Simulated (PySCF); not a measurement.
Ni(Cp)2 (C10H10Ni), SMILES [Ni+2].c1cc[cH-]c1.c1cc[cH-]c1 (of its parts, which are bonded in the computed structure), neutral, multiplicity 3.

Coordinates come from a B3LYP-D3(BJ)/def2-SVP optimisation. The spin state was assumed, not searched. The isomer is the one that the SMILES or the coordinates give; other isomers of the formula were not compared.

Calculation: ωB97X/def2-SVP (PySCF).

Gas-phase values at a fixed geometry.

The total energy is -1894.86807 hartree and the point group is D5d. The α spin, highest occupied and lowest empty level is -7.51 and 2.99 eV. The β spin, highest occupied and lowest empty level comes out as -9.02 and 0.89 eV. The dipole moment is 0.00 D, the quadrupole, principal values (traceless, Buckingham form, about the centre of nuclear charge) is -14.94, 7.47, 7.47 D·Å and the mean static polarisability is 114.2 bohr³ (16.92 Å³). The polarisability, principal values comes out as 108.3, 108.3, 125.9 bohr³ and the ⟨S²⟩ is 2.010 (pure state 2.00).
